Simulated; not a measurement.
Task: Valence configurations of the polonium ion Po3+. All-electron calculation, Dirac Kohn-Sham, LDA (Slater exchange, Perdew-Wang correlation), spin-unpolarised, spherical densities, finite nucleus; open shells fill j = l - 1/2 first; Fermi nuclear charge, rms radius 5.5628 fm. Program: a radial shooting solver on a logarithmic mesh with Libxc functionals. Order these by energy: [Xe] 4f14 5d8 6s2 6p3; [Xe] 4f13 5d10 6s1.5 6p2.5; [Xe] 4f12.5 5d9.5 6s2 6p3; [Xe] 4f13 5d9 6s2 6p3; [Xe] 4f14 5d9.5 6s2 6p1.5; [Hg] 6p1; [Xe] 4f13 5d10 6s2 6p2; [Xe] 4f14 5d9 6s2 6p2; [Xe] 4f13.5 5d8.5 6s2 6p3; [Xe] 4f14 5d10 6p3.

Result: From the lowest, in eV above it: [Hg] 6p1 0.000; [Xe] 4f14 5d9.5 6s2 6p1.5 14.085; [Xe] 4f14 5d10 6p3 25.739; [Xe] 4f14 5d9 6s2 6p2 28.854; [Xe] 4f14 5d8 6s2 6p3 64.754; [Xe] 4f13.5 5d8.5 6s2 6p3 137.57; [Xe] 4f13 5d10 6s2 6p2 175.64; [Xe] 4f13 5d10 6s1.5 6p2.5 183.43; [Xe] 4f13 5d9 6s2 6p3 213.50; [Xe] 4f12.5 5d9.5 6s2 6p3 292.60. NIST lists [Hg] 6p1 as the ground configuration; this level of theory agrees among the configurations tried. The energies are those of spherical spin-averaged densities, not of single terms.

Time and hardware: 10 timed runs behind this took 0.21 to 0.22 s of wall time each (median 0.22 s), on one thread (processor not recorded).
